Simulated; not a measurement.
Reactions of C₂H₅AlFGa (`C=[C](F)[GaH][AlH2]`).

Gas-phase electronic energies from the program, PBE0-D4/def2-TZVP geometries. CBS: MP2 limit from def2 TZ/QZ plus the TZ coupled-cluster correction, frozen cores. This one scheme is used for every species, atoms too. For atomizations the MP2-based limit and the directly extrapolated one differ by several kJ/mol either way, and by 10 to 25 for some Ge, Se and Sn compounds, so smaller differences from it don't rank the levels. Functionals use def2-TZVPP. No spin–orbit coupling; open shells (•) take unrestricted orbitals. Spin–orbit coupling would lower the free atoms: a little for Al, C, F; clearly for Ga. Bonds to Ga, Ge are less sure, by a few kJ/mol each and by 10 to 20 or more in all where they break to atoms, as the def2 sets lack core-valence functions. Scalar relativity is left out up to krypton. One conformer a species, not always the lowest. Close contacts that the SMILES don't draw, and that count in the energies: H···Al 1.91 Å in `F/[C]([GaH2])=[CH]/[AlH2]`.

| reaction | CCSD/CBS(def2) (kJ/mol) | ωB97X-V (kJ/mol) |
| --- | --- | --- |
| `C=[C](F)[GaH][AlH2]` + `[CH3][GeH3]` → `[AlH2][CH2][GeH3]` + `C=[C](F)[GaH2]` | 20 | 18 |
| `C=[C](F)[GaH][AlH2]` → `F/[C]([GaH2])=[CH]/[AlH2]` | -6 | -12 |
| `C=[C](F)[GaH][AlH2]` + H₂ → `C=[C](F)[GaH2]` + `[AlH3]` | 8 | 4 |
| `C=[C](F)[GaH][AlH2]` → Al• + 2 C• + F• + Ga• + 5 H• | 3153 | 3215 |
| `C=[C](F)[GaH][AlH2]` + `CCCN` → `NCC[CH2][AlH2]` + `C=[C](F)[GaH2]` | 45 | 38 |
| `C=[C](F)[GaH][AlH2]` + `O[SiH2]O` → `O[SiH2][O][AlH2]` + `C=[C](F)[GaH2]` | -138 | -138 |
| `C=[C](F)[GaH][AlH2]` + NH₃ → `[NH2][GaH][AlH2]` + `C=CF` | -52 | -51 |
| `C=[C](F)[GaH][AlH2]` + `NC[SiH2]N` → `NC[SiH2][NH][AlH2]` + `C=[C](F)[GaH2]` | -79 | -80 |
| `C=[C](F)[GaH][AlH2]` + `C[SiH2]N` → `C[SiH2][NH][AlH2]` + `C=[C](F)[GaH2]` | -83 | -85 |
| `C=[C](F)[GaH][AlH2]` + `CC(N)=S` → `CC(=S)[NH][AlH2]` + `C=[C](F)[GaH2]` | -65 | -64 |

Q: Give the CCSD(T)/CBS values in the same order. (Best estimate.)

A: The calculation gave: 19, -11, 12, 3205, 43, -136, -51, -79, -84, -66 kJ/mol.

Largest T1 diagnostic: 0.018, for Al•.

Wall-clock times of runs on species here (2 to 15 atoms): PBE0-D4/def2-TZVPP single point (20 runs), 0.05 to 5.5 s each; wB97X-V/def2-TZVPP single point (20 runs), 0.15 to 12 s each; PBE0-D4/def2-TZVP relaxation (20 runs), 0.15 s to 3.1 min each; CCSD(T)/def2-TZVPP single point (20 runs), 0.1 s to 18 min each; PBE0-D4/def2-TZVP vibrational analysis (15 runs), 0.15 s to 4.3 min each. They ran on 2 to 4 threads of various AMD EPYC, Arm Neoverse and Intel Xeon processors (where recorded). Some hosts were shared, so the times are rough. The program was a development build.
